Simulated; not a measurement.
Consider the redistribution: `[OH][Al]([OH])[F]` + `C[SiH2][BH][ZnH]` → `[OH][Al]([F])[ZnH]` + `C[SiH2]BO`.

Calculated with an electronic-structure code (gas phase, PBE0-D4/def2-TZVP geometries, no zero-point term in ΔE). CCSD(T)/CBS adds triple-zeta CCSD(T) − MP2 to the extrapolated MP2 energy (def2 sets, frozen cores). DFT in def2-TZVPP. Scalar relativity is left out up to krypton. One conformer a species, not always the lowest.

`[OH][Al]([OH])[F]`:

```xyz
6

O    -0.956   -1.252   -0.307
Al    0.053    0.011    0.147
O     0.481    1.151   -1.010
F     0.611    0.129    1.692
H    -1.239   -1.934    0.299
H     1.051    1.894   -0.821
```

`C[SiH2][BH][ZnH]`:

```xyz
11

C     0.700    0.317   -1.504
Si   -0.756   -0.480   -0.625
B    -0.905   -0.117    1.337
Zn    0.666    0.448    2.570
H     0.613    1.406   -1.491
H     0.756   -0.002   -2.547
H     1.641    0.049   -1.016
H    -0.583   -1.972   -0.642
H    -2.008   -0.187   -1.386
H    -1.981   -0.338    1.826
H     1.857    0.877    3.478
```

`[OH][Al]([F])[ZnH]`:

```xyz
6

O     0.961    0.310   -1.494
Al    0.074    0.554   -0.072
F    -0.163    2.118    0.428
Zn   -0.822   -1.384    1.188
H     1.335    1.010   -2.029
H    -1.385   -2.608    1.979
```

`C[SiH2]BO`:

Cartesian coordinates in Å:
```
C 0.973 -1.176 -0.740
Si -0.425 -0.700 0.418
B -0.748 1.297 0.533
O 0.040 2.127 -0.190
H 0.764 -0.832 -1.755
H 1.910 -0.714 -0.420
H 1.116 -2.258 -0.768
H -1.693 -1.362 -0.014
H -0.144 -1.213 1.794
H -1.616 1.775 1.222
H -0.176 3.058 -0.081
```

| level | ΔE (kJ/mol) |
| --- | --- |
| r2SCAN-D4 | -60.0 |
| PBE0 | -74.4 |
| SCS-MP2/def2-TZVPP | -56.9 |
| CCSD/def2-TZVPP | -59.5 |
| HF/def2-QZVPP | -67.3 |
| SCS-MP2/def2-QZVPP | -56.0 |
| HF/CBS(def2) | -67.3 |
| MP2/CBS(def2) | -52.9 |

Problem. What does CCSD(T)/CBS give? (Best estimate.)

Solution. The calculation gave: -59.3 kJ/mol. The listed levels differ from it by -0.7, -15.1, 2.4, -0.2, -8.0, 3.3, -8.0, 6.4 kJ/mol.

Largest T1 diagnostic among the species: 0.015.

The D4 term adds +4.0 kJ/mol with B3LYP and +2.1 kJ/mol with PBE0; it sums over pairs of atoms, weighted by their polarisabilities, and B3LYP, whose exchange is more repulsive, gets the larger term. From PBE to PBE0 (25 % exact exchange), in def2-TZVPP and without D4, ΔE moves by +4.0 kJ/mol.

B3LYP here is the variant with VWN-RPA as its local correlation; programs differ in this.

CCSD(T)/CBS has its own doubt, a few kJ/mol, so smaller differences from it don't rank the levels.

Wall times of runs on species here (6 to 11 atoms): PBE0-D4/def2-TZVPP single point (4 runs), 3.2 to 4 s each on 2 to 4 threads; r2SCAN-D4/def2-TZVPP single point (4 runs), 3.2 to 6.5 s each on 2 to 4 threads; MP2/def2-QZVPP single point (2 runs), 11 to 28 s each on 2 threads; PBE0-D4/def2-TZVP relaxation (4 runs), 20 to 62 s each on 2 to 4 threads; PBE0-D4/def2-TZVP vibrational analysis (3 runs), 79 s to 2.9 min each on 2 threads; CCSD(T)/def2-TZVPP single point (2 runs), 27 s to 7.1 min each on 2 threads. The processor was Arm Neoverse V1 (where recorded). Some hosts were shared, and the program was a development build.
